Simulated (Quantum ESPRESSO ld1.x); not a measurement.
The protactinium ion Pa57+, configuration [Ar] 3d10 4s2 4p4. All-electron calculation, scalar-relativistic Kohn-Sham, LDA (Slater exchange, VWN5 correlation), spin-polarised, spherical densities, point nucleus; open shells are filled with parallel spins first. Program: ld1.x of Quantum ESPRESSO 7.5.

Normalised radial functions P(r) = r R(r), r in bohr:

r,4d up
0.002201,0.0006
0.003206,0.0015
0.004669,0.0041
0.0068,0.0108
0.009904,0.0284
0.01454,0.0734
0.02118,0.1764
0.03084,0.3897
0.04492,0.7570
0.06542,1.2012
0.09529,1.3376
0.1388,0.5513
0.2038,-1.1441
0.2968,-2.0965
0.4322,-1.2806
0.6295,-0.2586
0.9168,-0.0120
1.335,-0.0001

4d up (empty): eigenvalue -3360.0 eV, 1 radial node at r = 0.159 bohr, <r> = 0.302 bohr, 90 % of the charge inside 0.439 bohr.

The run behind this took 0.71 s (wall time) on one thread (processor not recorded).
